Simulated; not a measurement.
Excited configurations of the radium ion Ra+: one electron is placed in a higher orbital outside [Rn]. The ground configuration is [Rn] 7s1. Calculated with a radial shooting solver on a logarithmic mesh with Libxc functionals: scalar-relativistic Kohn-Sham, r2SCAN, spin-polarised, spherical densities, finite nucleus; open shells are filled with parallel spins first (spin-orbit coupling, left out, can overturn this in heavy ions); meta-GGA in the generalised Kohn-Sham scheme; Fermi nuclear charge, rms radius 5.7211 fm. Excitation = E - E(ground); binding = E(ion) - E, where the ion is the core of charge +2; n* = 2/sqrt(2 binding) in atomic units, and the quantum defect is n - n*.

outer orbital  excitation (eV)  binding (eV)     n*  <r> (bohr)
6d                       1.759         8.215  2.574       3.672
6f                       6.790         3.184  4.135       9.975
7p                       3.042         6.932  2.802       5.698
7d                       5.795         4.179  3.609       8.662
7f                       7.847         2.127  5.059       16.80

The Delta-SCF ionisation energy is 9.974 eV (NIST Atomic Spectra Database: 10.147 eV, measured). Self-interaction in the functional shifts the binding energies and quantum defects, so they are the method's values and not measured ones.

Cost: 7 timed runs behind this took 0.27 to 0.47 s of wall time each (median 0.3 s), on one thread (processor not recorded).
